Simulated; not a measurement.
A made-up structure of C2H4B2, closed shell:

```json
{"atom": "C1", "x (Å)": "-0.2556", "y (Å)": "1.0021", "z (Å)": "-0.3182"}
{"atom": "C2", "x (Å)": "0.2718", "y (Å)": "-1.6366", "z (Å)": "0.4314"}
{"atom": "B3", "x (Å)": "1.4213", "y (Å)": "-0.8444", "z (Å)": "0.9992"}
{"atom": "B4", "x (Å)": "0.5365", "y (Å)": "-0.0455", "z (Å)": "0.3326"}
{"atom": "H5", "x (Å)": "-1.1513", "y (Å)": "0.5965", "z (Å)": "-0.7954"}
{"atom": "H6", "x (Å)": "-0.5694", "y (Å)": "1.7529", "z (Å)": "0.4120"}
{"atom": "H7", "x (Å)": "0.3376", "y (Å)": "1.5095", "z (Å)": "-1.0837"}
{"atom": "H8", "x (Å)": "-0.5013", "y (Å)": "-2.2622", "z (Å)": "0.0646"}
```

It is relaxed with PBE-D4/def2-SVP and then PBE0-D4/def2-TZVP. Atoms count as bonded within 1.22 times the sum of their covalent radii (H–H: 0.88 Å). The end point is not checked to be a true minimum.

Does its bonding change? (A judgement: the text doesn't fix the answer.)

Computed: No: no bond forms or breaks.

Where it ends: The first stage lowers the energy by 1.25 eV in 6 steps. It ends as C₂H₄B₂ ([CH3][B]1[B][CH]1):
```xyz
8
angstrom
C -0.2953 1.0638 -0.3523
C 0.3581 -1.6692 0.4889
B 1.4308 -1.0414 1.0371
B 0.4994 -0.0703 0.3142
H -1.2031 0.7029 -0.8440
H -0.5865 1.8142 0.3886
H 0.3178 1.5715 -1.1027
H -0.4317 -2.2991 0.1127
```

Labels in which every atom is bracketed show which atoms are joined, not bond orders.

For scale, one of the runs: PBE0-D4/def2-TZVP relaxation, 148 basis functions, launched by `dft run in.yaml --threads 2 --pin off --events-out ev --progress --plain --max-ram 4352MiB`. The run took about 15 s on 2 CPU threads of an Arm Neoverse V2 (shared host).
